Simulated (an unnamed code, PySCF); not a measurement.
Here is a job for the unnamed code.
Unnamed-code input:
```yaml
crystal:
  periodic: [false, false, false]
  atoms:
    - {symbol: F, position_ang: [-0.00000000, -0.00000000, -1.11677952]}
    - {symbol: S, position_ang: [0.00000000, 0.00000000, 0.62818848]}
basis:
  gaussian:
    orbitals: def2-SVPD
hamiltonian:
  xc: {name: wB97X}
total_charge: -1
accuracy: high
```

**Question.** Write the same job for PySCF.

**Answer.** One answer among several that fit: 
```python
from pyscf import gto, scf, dft

mol = gto.M(
    atom='''
F    -0.00000000   -0.00000000   -1.11677952
S     0.00000000    0.00000000    0.62818848
''',
    basis='def2-svpd',
    charge=-1,
    verbose=4,
)

mf = dft.RKS(mol)
mf.xc = 'wb97x'
mf.grids.atom_grid = (99, 590)
mf.grids.prune = None
mf.kernel()
```

Both were run: the unnamed code gave -497.827642 Eh and PySCF -497.827642 Eh, 0.000 mEh apart.
